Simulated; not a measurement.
C₉H₁₄CuNO⁻, that is Cu(py)(OtBu) with one electron more. Charge -1, multiplicity 2. Geometry PBE-D4/def2-SVP, that of the neutral singlet; atoms count from 1.

```csv
atom,x (Å),y (Å),z (Å)
Cu1,0.5520,-0.4114,0.1570
N2,0.8625,0.2840,1.8575
C3,0.0697,1.2659,2.3724
C4,0.2723,1.8072,3.6430
C5,1.3318,1.3306,4.4330
C6,2.1511,0.3181,3.9056
C7,1.8897,-0.1768,2.6270
H8,-0.7495,1.6159,1.7256
H9,-0.4009,2.5993,4.0046
H10,1.5139,1.7389,5.4379
H11,2.9952,-0.0935,4.4789
H12,2.5117,-0.9693,2.1830
O13,0.3575,-1.1674,-1.4532
C14,-0.6434,-0.7693,-2.3568
C15,-0.4296,0.7009,-2.7773
C16,-0.5277,-1.6871,-3.5916
C17,-2.0409,-0.9276,-1.7197
H18,-1.1613,1.0413,-3.5409
H19,-0.5228,1.3606,-1.8863
H20,0.5939,0.8275,-3.1860
H21,0.4836,-1.5886,-4.0359
H22,-1.2823,-1.4456,-4.3686
H23,-0.6600,-2.7444,-3.2841
H24,-2.1254,-0.2570,-0.8356
H25,-2.1756,-1.9708,-1.3672
H26,-2.8656,-0.6813,-2.4223
```

Single mean-field runs in def2-TZVP are fitted with def2-universal-jkfit. The highest occupied level of the charge -1 doublet lies above zero (up to 1.22 eV). By energy differences its removal costs 0.54 eV (vertical, to the charge 0 singlet, at PBE0-D4/def2-TZVP); self-interaction error and the lack of diffuse functions both raise the level.

Question: Estimate the Mulliken populations from the PBE0/def2-TZVP orbitals of the program.

Answer: 
| atom | charge (e) | spin (α − β) | d electrons |
| --- | --- | --- | --- |
| Cu1 | -0.12 | -0.01 | 9.81 |
| N2 | -0.06 | 0.32 | – |
| C3 | -0.15 | 0.18 | – |
| C4 | -0.13 | -0.05 | – |
| C5 | -0.23 | 0.50 | – |
| C6 | -0.13 | -0.05 | – |
| C7 | -0.08 | 0.18 | – |
| H8 | 0.08 | -0.01 | – |
| H9 | 0.06 | 0.00 | – |
| H10 | 0.05 | -0.04 | – |
| H11 | 0.06 | 0.00 | – |
| H12 | 0.09 | -0.01 | – |
| O13 | -0.54 | 0.00 | – |
| C14 | 0.37 | 0.00 | – |
| C15 | -0.36 | 0.00 | – |
| C16 | -0.35 | 0.00 | – |
| C17 | -0.36 | 0.00 | – |
| H18 | 0.06 | 0.00 | – |
| H19 | 0.10 | 0.00 | – |
| H20 | 0.10 | 0.00 | – |
| H21 | 0.10 | 0.00 | – |
| H22 | 0.07 | 0.00 | – |
| H23 | 0.09 | 0.00 | – |
| H24 | 0.11 | 0.00 | – |
| H25 | 0.10 | 0.00 | – |
| H26 | 0.06 | 0.00 | – |
Mulliken values and Mayer orders depend strongly on the basis.

Question: Where does the spin sit?

Answer: Summed by element: Cu -0.01, N 0.32, C 0.75, H -0.07, O 0.00, of 1 unpaired in all. Largest on single atoms: C5 0.50, N2 0.32, C7 0.18.

Question: And the Mayer bond orders between bonded heavy atoms (over 0.3)?

Answer: Cu1–N2 0.79 (1.86 Å); Cu1–O13 0.84 (1.79 Å); N2–C3 1.21 (1.36 Å); N2–C7 1.15 (1.36 Å); C3–C4 1.61 (1.40 Å); C4–C5 1.27 (1.40 Å); C5–C6 1.27 (1.41 Å); C6–C7 1.61 (1.40 Å); O13–C14 1.03 (1.41 Å); C14–C15 0.94 (1.54 Å); C14–C16 0.93 (1.54 Å); C14–C17 0.94 (1.54 Å).
